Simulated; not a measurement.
Values are calculated unless marked as measured or tabulated.
Ho V, configuration [Xe] 4f8 5d1 (not the ground configuration). Level of theory: scalar-relativistic Kohn-Sham, BLYP, spin-polarised, spherical densities, finite nucleus; open shells are filled with parallel spins first (spin-orbit coupling, left out, can overturn this in heavy ions); Fermi nuclear charge, rms radius 5.2022 fm (a radial shooting solver on a logarithmic mesh with Libxc functionals).

Local quantities along the radius. ELF = 1/(1 + alpha^2) is the electron localisation function; alpha = (tau - tau_W)/tau_unif compares the Pauli kinetic energy density with that of the uniform gas (summed over spins); 4 pi r^2 rho is in e/bohr; s = |grad rho|/(2 (3 pi^2)^(1/3) rho^(4/3)) is the reduced gradient; r v_xc is r times the local exchange-correlation potential of spin up (hartree bohr). tau is taken from the large components.

r (bohr),ELF,alpha,4 pi r^2 rho,s,r v_xc
0.0007491,0.999,0.02347,3.120,1.000,-0.1106
0.0008651,0.999,0.02357,3.950,0.9223,-0.1160
0.001007,0.999,0.02383,5.054,0.8509,-0.1230
0.001163,0.999,0.02423,6.363,0.7926,-0.1308
0.001354,0.999,0.02484,8.086,0.7399,-0.1405
0.001564,0.999,0.02565,10.11,0.6976,-0.1512
0.001821,0.999,0.02678,12.73,0.6601,-0.1643
0.002103,0.999,0.02817,15.75,0.6308,-0.1784
0.002448,0.999,0.03008,19.60,0.6058,-0.1953
0.002827,0.999,0.03241,23.94,0.5873,-0.2132
0.003291,0.999,0.03559,29.31,0.5731,-0.2341
0.0038,0.998,0.03952,35.18,0.5643,-0.2558
0.004424,0.998,0.04497,42.17,0.5598,-0.2807
0.00511,0.997,0.05186,49.44,0.5601,-0.3060
0.005948,0.996,0.06173,57.58,0.5654,-0.3341
0.00687,0.994,0.07469,65.45,0.5751,-0.3618
0.007997,0.991,0.09410,73.43,0.5905,-0.3913
0.009236,0.986,0.1208,80.16,0.6101,-0.4190
0.01075,0.974,0.1630,85.74,0.6358,-0.4469
0.01242,0.952,0.2241,89.06,0.6638,-0.4712
0.01446,0.905,0.3245,90.12,0.6940,-0.4935
0.0167,0.818,0.4718,88.83,0.7171,-0.5110
0.01944,0.669,0.7028,85.69,0.7233,-0.5257
0.02245,0.505,0.9910,82.23,0.6948,-0.5373
0.02613,0.374,1.294,79.86,0.6130,-0.5502
0.03018,0.328,1.431,80.62,0.4942,-0.5695
0.03513,0.366,1.317,85.84,0.3688,-0.6104
0.04057,0.473,1.056,94.83,0.2958,-0.6739
0.04723,0.613,0.7942,106.5,0.2822,-0.7523
0.05455,0.710,0.6397,116.0,0.3154,-0.8193
0.06351,0.744,0.5873,120.3,0.3775,-0.8712
0.07334,0.703,0.6498,116.9,0.4428,-0.8983
0.08538,0.574,0.8623,106.9,0.4889,-0.9048
0.09861,0.417,1.183,96.45,0.4673,-0.9008
0.1148,0.341,1.391,91.03,0.3546,-0.9133
0.1326,0.406,1.210,94.32,0.2422,-0.9821
0.1543,0.575,0.8604,103.0,0.2188,-1.100
0.1782,0.704,0.6482,107.5,0.2836,-1.188
0.2075,0.736,0.5990,100.1,0.4030,-1.219
0.2396,0.636,0.7563,81.86,0.5300,-1.186
0.279,0.379,1.281,60.39,0.5851,-1.112
0.3222,0.237,1.794,48.70,0.4173,-1.066
0.3751,0.350,1.362,49.05,0.1874,-1.172
0.4332,0.597,0.8220,54.83,0.1783,-1.338
0.5043,0.721,0.6217,56.31,0.2913,-1.428
0.5824,0.704,0.6484,49.29,0.4261,-1.426
0.678,0.576,0.8587,36.63,0.5598,-1.355
0.783,0.405,1.212,25.58,0.6236,-1.261
0.9115,0.324,1.443,18.20,0.5718,-1.187
1.053,0.402,1.219,14.55,0.5015,-1.165
1.226,0.569,0.8700,11.88,0.5384,-1.157
1.415,0.662,0.7153,9.098,0.6843,-1.113
1.648,0.639,0.7513,5.945,0.9406,-1.016
1.903,0.504,0.9926,3.387,1.305,-0.8904
2.215,0.277,1.615,1.574,1.887,-0.7496
2.558,0.106,2.898,0.6507,2.740,-0.6381
2.978,0.029,5.742,0.2189,4.201,-0.5527
3.44,0.008,11.42,0.06689,6.626,-0.4525
4.004,0.002,25.64,0.01578,11.55,-0.3062
4.625,0.000,63.83,0.003200,21.41,-0.2236
5.384,0.000,209.2,0.0004351,46.27,-0.1722

On this mesh the ELF has minima near r = 0.030, 0.11, 0.32, 0.91 bohr, which separate the shells, and maxima near 0.064 (0.74), 0.21 (0.74), 0.50 (0.72), 1.4 (0.66).

Self-consistent cycle (total energy in hartree, residual of the potential): 1: -12593.54790, 2e+01; 2: -12608.33171, 8e+00; 3: -12612.21097, 8e-01; 4: -12612.14609, 1e+00; 5: -12612.30173, 5e-02; 6: -12612.30653, 5e-03; 7: -12612.30651, 6e-03; 8: -12612.30652, 2e-03; 9: -12612.30652, 5e-04; 10: -12612.30652, 3e-04; 11: -12612.30652, 3e-05; 12: -12612.30652, 1e-05; 13: -12612.30652, 4e-08; 14: -12612.30652, 1e-08.

Cost: the calculation behind this took 0.27 s (wall time) on one thread of Arm Neoverse V2. The host was shared with other jobs, which can slow a run.
